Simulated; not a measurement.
Gas-phase electronic energies from the program, PBE0-D4/def2-TZVP geometries. CCSD(T)/CBS adds triple-zeta CCSD(T) − MP2 to the extrapolated MP2 energy (def2 sets, frozen cores). This one scheme is used for every species. DFT in def2-TZVPP. Scalar relativity is left out up to krypton. Each species was taken in one conformer, which may not be the lowest.

Reaction (hydrogenolysis of a Zn–N bond): `[CH3][Zn][NH][AlH2]` + H₂ → `[CH3][ZnH]` + `[NH2][AlH2]`

```csv
level,ΔE (kJ/mol)
r2SCAN-D4,16.6
B2PLYP,13.8
PBE-QIDH,13.7
PBE,9.6
PBE0,5.2
r2SCAN0,10.1
SCS-MP2/def2-QZVPP,24.0
HF/CBS(def2),-8.5
```

(1) What does CCSD(T)/CBS give? (Best estimate.)

Largest T1 diagnostic among the species: 0.014.

Results:

(1) The program gave: +21.3 kJ/mol. The listed levels differ from it by -4.7, -7.5, -7.6, -11.7, -16.1, -11.2, 2.7, -29.8 kJ/mol.

At CCSD(T), def2-SVP lies −3.2 kJ/mol from the extrapolated value and def2-TZVPP −3.4 kJ/mol. In def2-TZVPP, CCSD(T) changes the Hartree–Fock value by +28.8 kJ/mol (the triples alone add +6.1 kJ/mol) and MP2 changes it by +39.3 kJ/mol.

CCSD(T)/CBS has its own doubt, a few kJ/mol, so smaller differences from it don't rank the levels.

Wall times of runs on species here (2 to 6 atoms): CCSD(T)/def2-SVP single point (2 runs), 0.1 to 0.87 s each; CCSD(T)/def2-QZVPP single point (2 runs), 0.15 to 77 s each. They ran on 2 threads (processor not recorded). The program was a development build.
